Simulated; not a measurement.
C6H18MoN3O⁺, that is MoO(NMe2)3 with one electron fewer. The state is a triplet with charge 1. Geometry r2SCAN-D4/def2-SVP, that of the neutral doublet; atoms count from 1.

```xyz
29

Mo   -0.244   -0.808    0.094
O    -0.754   -2.439    0.032
N     1.571   -0.572    0.794
C     2.425    0.558    0.496
C     2.152   -1.485    1.758
H     2.624    1.171    1.399
H     1.959    1.209   -0.261
H     3.409    0.227    0.102
H     1.478   -2.336    1.943
H     3.116   -1.892    1.392
H     2.351   -0.986    2.728
N    -1.519    0.379    0.989
C    -1.641    1.800    0.743
C    -2.380   -0.087    2.059
H    -2.683    2.076    0.475
H    -0.986    2.109   -0.087
H    -1.365    2.396    1.636
H    -2.271   -1.173    2.201
H    -2.146    0.412    3.021
H    -3.446    0.117    1.831
N    -0.135   -0.091   -1.723
C    -1.326    0.283   -2.464
C     0.965   -0.440   -2.604
H    -1.130    1.165   -3.107
H    -2.147    0.538   -1.777
H    -1.677   -0.535   -3.126
H     1.855   -0.719   -2.021
H     0.711   -1.292   -3.268
H     1.235    0.416   -3.255
```

In the def2 sets Mo takes a core potential; there is no spin–orbit coupling. Single mean-field runs in def2-TZVP are fitted with def2-universal-jkfit. At PBE0-D4/def2-TZVP a singlet of charge 1 lies 1.82 eV below the triplet, each at its own geometry.

Q: Estimate the Mulliken populations from the PBE0/def2-TZVP orbitals of the program.

A: 
| atom | charge (e) | spin (α − β) | d electrons |
| --- | --- | --- | --- |
| Mo1 | 1.08 | 0.82 | 3.99 |
| O2 | -0.52 | 0.03 | – |
| N3 | -0.26 | 0.52 | – |
| C4 | -0.33 | -0.02 | – |
| C5 | -0.30 | -0.02 | – |
| H6 | 0.19 | 0.04 | – |
| H7 | 0.18 | 0.00 | – |
| H8 | 0.19 | 0.03 | – |
| H9 | 0.19 | 0.00 | – |
| H10 | 0.18 | 0.03 | – |
| H11 | 0.18 | 0.04 | – |
| N12 | -0.26 | 0.51 | – |
| C13 | -0.33 | -0.02 | – |
| C14 | -0.30 | -0.02 | – |
| H15 | 0.19 | 0.03 | – |
| H16 | 0.18 | 0.00 | – |
| H17 | 0.19 | 0.04 | – |
| H18 | 0.19 | 0.00 | – |
| H19 | 0.18 | 0.04 | – |
| H20 | 0.18 | 0.03 | – |
| N21 | -0.32 | -0.09 | – |
| C22 | -0.30 | 0.02 | – |
| C23 | -0.30 | 0.02 | – |
| H24 | 0.16 | 0.00 | – |
| H25 | 0.14 | 0.00 | – |
| H26 | 0.16 | 0.00 | – |
| H27 | 0.14 | 0.00 | – |
| H28 | 0.17 | 0.00 | – |
| H29 | 0.16 | 0.00 | – |
Mulliken values and Mayer orders depend strongly on the basis.

Q: Where does the spin sit?

A: Summed by element: Mo 0.82, O 0.03, N 0.94, C -0.05, H 0.25, of 2 unpaired in all. Largest on single atoms: Mo1 0.82, N3 0.52, N12 0.51.

Q: And the Mayer bond orders between bonded heavy atoms (over 0.3)?

A: Mo1–O2 2.02 (1.71 Å); Mo1–N3 0.89 (1.96 Å); Mo1–N12 0.90 (1.96 Å); Mo1–N21 1.16 (1.96 Å); N3–C4 0.95 (1.45 Å); N3–C5 0.96 (1.45 Å); N12–C13 0.95 (1.45 Å); N12–C14 0.96 (1.45 Å); N21–C22 0.93 (1.45 Å); N21–C23 0.93 (1.45 Å).
